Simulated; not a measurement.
A set of 12 reactions (redistribution), with CCSD(T)/CBS values in kJ/mol:

```json
{"reaction": "`C[N](C)[Ga]([Cl])[N](C)C` + `[F][Ti]([Cl])([Cl])[SeH]` → `C[N](C)[Ga]([Cl])[Cl]` + `C[N](C)[Ti]([F])([Cl])[SeH]`", "ΔE": "-52.0"}
{"reaction": "`Cl[SiH2]C[SiH2]Cl` + `CNC(N)[SiH3]` → `NC([SiH3])[SiH2]Cl` + `CNC[SiH2]Cl`", "ΔE": "42.5"}
{"reaction": "`O[SiH2][SiH2][SiH3]` + `C=NB(C)F` → `C=N[SiH2][SiH2]O` + `CB(F)[SiH3]`", "ΔE": "82.2"}
{"reaction": "`O[SiH2][SiH2][SiH3]` + `O[CH]([SiH3])[GeH3]` → `O[SiH2]C(O)[SiH3]` + `[SiH3][SiH2][GeH3]`", "ΔE": "-42.7"}
{"reaction": "`C[O][In]([CH3])[OH]` + `[OH][SnH]([F])[Br]` → `[CH3][In]([OH])[F]` + `C[O][SnH]([OH])[Br]`", "ΔE": "-6.2"}
{"reaction": "`C[N](C)[Ga]([Cl])[N](C)C` + `O[SiH](Cl)[GeH3]` → `C[N](C)[Ga]([OH])[N](C)C` + `Cl[SiH](Cl)[GeH3]`", "ΔE": "73.0"}
{"reaction": "`[SiH3][O][Sn]([Cl])([O][SiH3])[O][SiH3]` + `[F][GeH2][O][SiH3]` → `[F][Sn]([O][SiH3])([O][SiH3])[O][SiH3]` + `[SiH3][O][GeH2][Cl]`", "ΔE": "27.2"}
{"reaction": "`C[CH2][In]([NH2])[NH2]` + `C[N](C)[Ge][NH2]` → `C[N](C)[In]([NH2])[NH2]` + `C[CH2][Ge][NH2]`", "ΔE": "56.0"}
{"reaction": "`N[B]([SiH3])[GaH2]` + `C[Se]C` → `C[Se][B](N)[GaH2]` + `C[SiH3]`", "ΔE": "-121.9"}
{"reaction": "`O=C=[N][Ti]([F])([F])[F]` + `FB[SeH]` → `[F][Ti]([F])([F])[SeH]` + `O=C=NBF`", "ΔE": "-16.1"}
{"reaction": "`C[CH2][In]([NH2])[NH2]` + `C[O][In]([F])[Cl]` → `C[O][In]([NH2])[NH2]` + `C[CH2][In]([F])[Cl]`", "ΔE": "-26.9"}
{"reaction": "`O[SiH2][SiH2][SiH3]` + `C[NH][AlH][F]` → `[F][AlH][NH][SiH3]` + `C[SiH2][SiH2]O`", "ΔE": "-127.6"}
```

Program: an electronic-structure code. Geometries: PBE0-D4/def2-TZVP. ΔE: electronic, gas phase. CBS: MP2 limit from def2 TZ/QZ plus the TZ coupled-cluster correction, frozen cores. This one scheme is used for every species. DFT in def2-TZVPP. B3LYP here is the variant with VWN-RPA as its local correlation; programs differ in this. def2 core potentials past Kr. For Br, Ga, Ge, In, Se, Sn, Ti outer-core shells are correlated without core-valence functions, which leaves a few kJ/mol of doubt a bond. Scalar relativity is left out up to krypton. One conformer a species, not always the lowest.

(1) Give the mean, mean absolute and largest difference (level minus CCSD(T)/CBS, kJ/mol) for: PBE-D4, r2SCAN-D4, B3LYP-D4, ωB97X-V, ωB97M-V, B2PLYP, PBE, r2SCAN, HF/def2-TZVPP, SCS-MP2/def2-TZVPP, CCSD/def2-TZVPP, HF/CBS(def2), MP2/CBS(def2), CCSD/CBS(def2). (Best estimate.)

The largest T1 diagnostic in the set is 0.024, for `[F][Ti]([Cl])([Cl])[SeH]` (customary mark 0.02).

CCSD(T)/CBS is a level of theory with its own doubt, and the functionals carry their triple-zeta basis error, so these figures describe this set and don't rank the functionals.

Answers

(1) Computed: 
```tsv
level	mean	mean absolute	largest
PBE-D4	4.0	6.8	23.6
r2SCAN-D4	1.9	4.1	9.9
B3LYP-D4	1.4	4.2	6.8
ωB97X-V	1.2	2.0	5.9
ωB97M-V	-0.3	2.4	-6.0
B2PLYP	0.8	2.9	-7.6
PBE	4.6	7.6	23.9
r2SCAN	2.1	4.2	10.2
HF/def2-TZVPP	0.5	3.8	12.4
SCS-MP2/def2-TZVPP	-0.8	1.8	-7.2
CCSD/def2-TZVPP	1.1	1.4	4.4
HF/CBS(def2)	0.6	3.9	12.0
MP2/CBS(def2)	-2.3	3.4	-11.1
CCSD/CBS(def2)	0.1	0.8	3.0
```

Wall-clock times of runs on species here (5 to 21 atoms): PBE-D4/def2-TZVPP single point (44 runs), 0.75 to 15 s each on 2 to 4 threads, plus one NVIDIA H100 GPU for 7 of the runs; r2SCAN-D4/def2-TZVPP single point (44 runs), 1.4 to 14 s each on 2 to 4 threads, plus one NVIDIA H100 GPU for 7 of the runs; wB97X-V/def2-TZVPP single point (44 runs), 2.1 to 22 s each on 2 to 4 threads, plus one NVIDIA H100 GPU for 7 of the runs; B97M-V/def2-TZVPP single point (37 runs), 2.4 to 21 s each on 2 to 4 threads, plus one NVIDIA H100 GPU for 7 of the runs; PBE0-D4/def2-TZVP relaxation (44 runs), 2.9 s to 4 min each on 2 to 4 threads, plus one NVIDIA H100 GPU for 9 of the runs; PBE0-D4/def2-TZVP vibrational analysis (32 runs), 18 s to 5 min each on 2 to 4 threads, plus one NVIDIA H100 GPU for 3 of the runs. They ran on various AMD EPYC, Arm Neoverse and Intel Xeon processors (where recorded). Some hosts and some GPUs were shared with other jobs. The program was a development build.
